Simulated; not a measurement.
Values are calculated unless marked as measured or tabulated.
Question: The mean radii <r> (bohr) of the occupied orbitals of an atom or ion are listed with their occupations. Code: a radial shooting solver on a logarithmic mesh with Libxc functionals. Model: Dirac Kohn-Sham, PBEsol, spin-unpolarised, spherical densities, finite nucleus; Fermi nuclear charge, rms radius of each element as measured or else 0.836 A^(1/3) + 0.57 fm.

| orbital | occ. | <r> |
|---|---|---|
| 1s1/2 | 2 | 0.01052 |
| 2s1/2 | 2 | 0.04320 |
| 2p1/2 | 2 | 0.03387 |
| 2p3/2 | 4 | 0.04655 |
| 3s1/2 | 2 | 0.1139 |
| 3p1/2 | 2 | 0.1056 |
| 3p3/2 | 4 | 0.1282 |
| 3d3/2 | 4 | 0.1095 |
| 3d5/2 | 6 | 0.1158 |
| 4s1/2 | 2 | 0.2447 |
| 4p1/2 | 2 | 0.2405 |
| 4p3/2 | 4 | 0.2823 |
| 4d3/2 | 4 | 0.2742 |
| 4d5/2 | 6 | 0.2856 |
| 4f5/2 | 6 | 0.2655 |
| 4f7/2 | 8 | 0.2709 |
| 5s1/2 | 2 | 0.4881 |
| 5p1/2 | 2 | 0.4979 |
| 5p3/2 | 4 | 0.5824 |
| 5d3/2 | 4 | 0.6224 |
| 5d5/2 | 6 | 0.6491 |
| 6s1/2 | 2 | 1.026 |
| 6p1/2 | 2 | 1.108 |
| 5f5/2 | 6 | 0.7915 |
| 5f7/2 | 8 | 0.8117 |
| 6p3/2 | 4 | 1.344 |
| 6d3/2 | 1.6 | 1.752 |
| 7s1/2 | 1 | 2.376 |
| 6d5/2 | 2.4 | 1.849 |

Name the element and its charge. Open shells, if any, are shared by 2j + 1.

Answer: Z = 108, hassium, charge +3: Hs3+ in [Rn] 5f14 6d4 7s1. The 1s radius gives Z: for a bare nucleus <r> = (2 gamma + 1)/(2Z) with gamma = sqrt(1 - (Z/c)^2), 0.01033 bohr for Z = 108, and screening makes it slightly larger (0.01052 here). The occupations add up to 105, and the charge is Z minus that.

Run time: the calculation behind this needed 0.16 s (wall time) on one thread (processor not recorded).
